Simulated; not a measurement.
Reaction (redistribution): `[AlH2][SiH2][SiH2]Cl` + `[SiH3][SiH3]` → `[AlH2][SiH2][SiH3]` + `[SiH3][SiH2]Cl`

Gas-phase electronic energies from the program, PBE0-D4/def2-TZVP geometries. CCSD(T)/CBS adds triple-zeta CCSD(T) − MP2 to the extrapolated MP2 energy (def2 sets, frozen cores). Each species was taken in one conformer, which may not be the lowest. Close contacts that the SMILES don't draw, and that count in the energies: Cl···Al 2.53 Å in `[AlH2][SiH2][SiH2]Cl`.

```
               species  CCSD(T)/CBS(def2) energy (Eh)
`[AlH2][SiH2][SiH2]Cl`                    -1283.58939
        `[SiH3][SiH3]`                     -581.74359
  `[AlH2][SiH2][SiH3]`                     -824.34741
      `[SiH3][SiH2]Cl`                    -1040.97629
```

(1) Work out ΔE.

Largest T1 diagnostic among the species: 0.013.

## Answers

(1) ΔE = (-824.34741) + (-1040.97629) − (-1283.58939) − (-581.74359) = 0.00928 Eh = +24.4 kJ/mol.

In def2-TZVPP, CCSD(T) changes the Hartree–Fock value by +21.4 kJ/mol (the triples alone add +3.9 kJ/mol) and MP2 changes it by +23.2 kJ/mol. The D4 term adds +6.5 kJ/mol with B3LYP and +3.2 kJ/mol with PBE0; it sums over pairs of atoms, weighted by their polarisabilities, and B3LYP, whose exchange is more repulsive, gets the larger term. At CCSD(T), def2-SVP lies +4.8 kJ/mol from the extrapolated value and def2-TZVPP −0.1 kJ/mol.

B3LYP here is the variant with VWN-RPA as its local correlation; programs differ in this.

Wall-clock times of runs on species here (8 to 10 atoms): CCSD(T)/def2-SVP single point (4 runs), 0.6 to 3.3 s each; PBE0-D4/def2-TZVPP single point (4 runs), 1.5 to 5.5 s each; CCSD(T)/def2-TZVPP single point (4 runs), 6.5 s to 6.7 min each; PBE0-D4/def2-TZVP vibrational analysis (4 runs), 20 s to 3.6 min each. They ran on 2 threads of Arm Neoverse V2 or Intel Xeon Platinum 8488C (where recorded). Some hosts were shared, so the times are rough. The program was a development build.
